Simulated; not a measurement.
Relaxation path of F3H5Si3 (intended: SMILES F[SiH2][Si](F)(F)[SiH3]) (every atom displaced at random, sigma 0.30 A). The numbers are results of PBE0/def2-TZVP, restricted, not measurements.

```xyz
11

F     -1.5423    -1.5888    -0.5923
Si    -1.9759    -0.1044     0.1878
Si     0.3396     0.5517    -0.4005
F      0.0306     2.3744     0.9765
F      0.7047     1.7386    -2.1078
Si     1.2676    -0.5897     0.0147
H     -1.7946    -0.8572     1.1757
H     -2.7805     0.7448    -0.2005
H      1.7138    -1.8156    -0.6449
H      2.4739     0.3760    -0.2929
H      1.5632    -0.8298     1.8843
```
Charge 0, spin multiplicity 1.

Energy above the end point at the optimiser's evaluations (trial steps that it rejected included):

(evaluation, kcal/mol): (1, 459.62); (2, 196.93); (3, 62.96); (4, 25.93); (5, 10.65); (6, 3.77); (7, 0.79); (8, 0.17); (9, 0.04); (10, 0.01); (11, 0.01); (12, 0.01); (13, 0.00); (14, 0.00); (15, 0.00); (16, 0.00); (17, 0.00); (18, 0.00); (19, 0.00)

Distances along the way (Å):

| evaluation | Si3–Si6 | Si3–F4 | Si3–F5 |
|---|---|---|---|
| 1 | 1.53 | 2.31 | 2.11 |
| 4 | 2.26 | 1.53 | 1.56 |
| 8 | 2.34 | 1.60 | 1.60 |
| 11 | 2.35 | 1.60 | 1.60 |
| 15 | 2.35 | 1.60 | 1.60 |
| 19 | 2.35 | 1.60 | 1.60 |

Outcome: the intended bonds are there; minimum (C1).
